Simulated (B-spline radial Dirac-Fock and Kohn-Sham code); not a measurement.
## X-ray scattering factor of Ra¹⁰⁺

System: radium as Ra¹⁰⁺ in the configuration [Xe] 4f14 5d10.

The run's input, task.json:

```json
{"items": [{
  "Z": 88,
  "q": 10,
  "cfg": [[1, 0, 2], [2, 0, 2], [2, 1, 6], [3, 0, 2], [3, 1, 6], [3, 2, 10], [4, 0, 2], [4, 1, 6], [4, 2, 10], [4, 3, 14], [5, 0, 2], [5, 1, 6], [5, 2, 10]],
  "A": 226,
  "rrms": 5.7211,
  "do": ["scatter"],
  "s": [0.0, 0.05, 0.1, 0.15, 0.2, 0.25, 0.3, 0.35, 0.4, 0.45, 0.5, 0.6, 0.7, 0.8, 0.9, 1.0, 1.1, 1.2, 1.4, 1.6, 1.8, 2.0, 2.5, 3.0, 3.5, 4.0, 5.0, 6.0],
  "pz": [0, 0.1, 0.15, 0.21, 0.31, 0.46, 0.67, 0.98, 1.4, 2.1, 3.0, 4.5, 6.5, 9.5, 14.0, 20.0, 30.0, 43.0, 64.0, 93.0, 140.0],
  "hv_scatter": [2000, 5000, 8047.8, 17479.3, 30000, 200000, 500000, 1000000]
}]}
```

Command: `python xray_run.py task.json out`

Model: Dirac-Fock densities. Program: a radial finite-basis atomic code. f₀ is the Fourier transform of the spherical electron density, S the Waller-Hartree incoherent function, and s = sin θ/λ. The electron scattering factor follows from the Mott-Bethe formula f_e = 0.023934 Å⁻¹·(Z − f₀)/s².

| s (Å⁻¹) | f₀ | S | f_e (Å) |
| --- | --- | --- | --- |
| 0 | 78.000 | 0.000 | – |
| 0.05 | 77.598 | 0.352 | 99.585 |
| 0.1 | 76.420 | 1.356 | 27.716 |
| 0.15 | 74.545 | 2.871 | 14.313 |
| 0.2 | 72.093 | 4.715 | 9.518 |
| 0.25 | 69.210 | 6.717 | 7.195 |
| 0.3 | 66.050 | 8.752 | 5.837 |
| 0.35 | 62.761 | 10.754 | 4.931 |
| 0.4 | 59.468 | 12.704 | 4.268 |
| 0.45 | 56.271 | 14.606 | 3.750 |
| 0.5 | 53.242 | 16.475 | 3.328 |
| 0.6 | 47.828 | 20.128 | 2.671 |
| 0.7 | 43.300 | 23.622 | 2.183 |
| 0.8 | 39.519 | 26.857 | 1.813 |
| 0.9 | 36.288 | 29.764 | 1.528 |
| 1 | 33.436 | 32.332 | 1.306 |
| 1.1 | 30.853 | 34.604 | 1.130 |
| 1.2 | 28.485 | 36.644 | 0.989 |
| 1.4 | 24.337 | 40.255 | 0.777 |
| 1.6 | 21.001 | 43.469 | 0.626 |
| 1.8 | 18.462 | 46.405 | 0.514 |
| 2 | 16.599 | 49.106 | 0.427 |
| 2.5 | 13.701 | 54.862 | 0.285 |
| 3 | 11.646 | 59.153 | 0.203 |
| 3.5 | 9.730 | 62.253 | 0.153 |
| 4 | 8.056 | 64.587 | 0.120 |
| 5 | 5.870 | 67.961 | 0.079 |
| 6 | 4.837 | 70.305 | 0.055 |

f₀ starts at the number of electrons, 78, and has fallen to half at s ≈ 0.82 Å⁻¹. The sum of ⟨r²⟩ over the electrons is 21.95 bohr². For an ion f_e diverges as s goes to zero, because of the net charge.

Values without a named source are computed, but for edge energies of neutral atoms, which are taken from tables.
